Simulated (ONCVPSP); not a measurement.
PBE ONCV dataset for Ni, scalar-relativistic all-electron reference.

The input file (ONCVPSP 4.0.1):

```
# ATOM AND REFERENCE CONFIGURATION
# atsym  z   nc   nv     iexc    psfile
  Ni 28.00    4    3        4      upf
#
#   n    l    f
    1    0    2.00
    2    0    2.00
    2    1    6.00
    3    0    2.00
    3    1    6.00
    3    2    8.00
    4    0    2.00
#
# PSEUDOPOTENTIAL AND OPTIMIZATION
# lmax
    2
#
#   l,   rc,      ep,       ncon, nbas, qcut
    0    1.65    0.00    4    7    4.70
    1    0.70    0.00    4    7   13.10
    2    1.05    0.00    3    8   17.80
#
# LOCAL POTENTIAL
# lloc, lpopt,  rc(5),   dvloc0
    4    5    0.50    2.00
#
# VANDERBILT-KLEINMAN-BYLANDER PROJECTORs
# l, nproj, debl
    0    2    1.50
    1    2    3.00
    2    3    0.50
#
# MODEL CORE CHARGE
# icmod, fcfact, rcfact
    1    0.50    0.00
#
# LOG DERIVATIVE ANALYSIS
# epsh1, epsh2, depsh
   -4.00    5.00    0.02
#
# OUTPUT GRID
# rlmax, drl
    6.00    0.01
#
# TEST CONFIGURATIONS
# ncnf
    4
# nvcnf
#   n    l    f
    3
    3    1    6.00
    3    2    8.00
    4    0    1.00
#
    3
    3    1    6.00
    3    2    8.00
    4    0    0.00
#
    3
    3    1    6.00
    3    2    7.00
    4    0    0.00
#
    3
    3    1    5.00
    3    2    8.00
    4    0    2.00
#
```

Command:

```bash
oncvpsp.x < Ni.dat > Ni.out
```

Output (shortened: citation, most of the input echo, consistency checks and plot data are left out):

```
ONCVPSP  (Optimized Norm-Conservinng Vanderbilt PSeudopotential)
scalar-relativistic version 4.0.1

#   n    l    f        energy (Ha)
    1    0    2.00    -3.0179302E+02
    2    0    2.00    -3.6081658E+01
    2    1    6.00    -3.1041524E+01
    3    0    2.00    -4.0813551E+00
    3    1    6.00    -2.6234603E+00
    3    2    8.00    -3.2611809E-01
    4    0    2.00    -2.0737762E-01

Reference configufation results
  iterations    31
  all-electron total energy (Ha)   -1.52053716D+03

Begin loop to  construct optimized pseudo wave functions
and semi-local pseudopoentials for all angular momenta

   Wellstate for l =  0  n =  5
     eigenvalue =   1.2926
     asymptotic potential =   1.7926
     half-point radius =  3.2585

Calculating optimized projector #   1

 for l=   0

    Fraction of norm inside rc  0.123202
    Optimizing pswf for qcut=   4.70 a_B^-1,  ecut=  11.06 Ha

optimize: ERROR ps0norm > uunorm, code will stop
```

The run stopped because the continuity conditions at rc already need more norm inside rc than the all-electron wave has, so norm conservation cannot be met.

The run took about 0.26 s on one core of a shared server CPU.
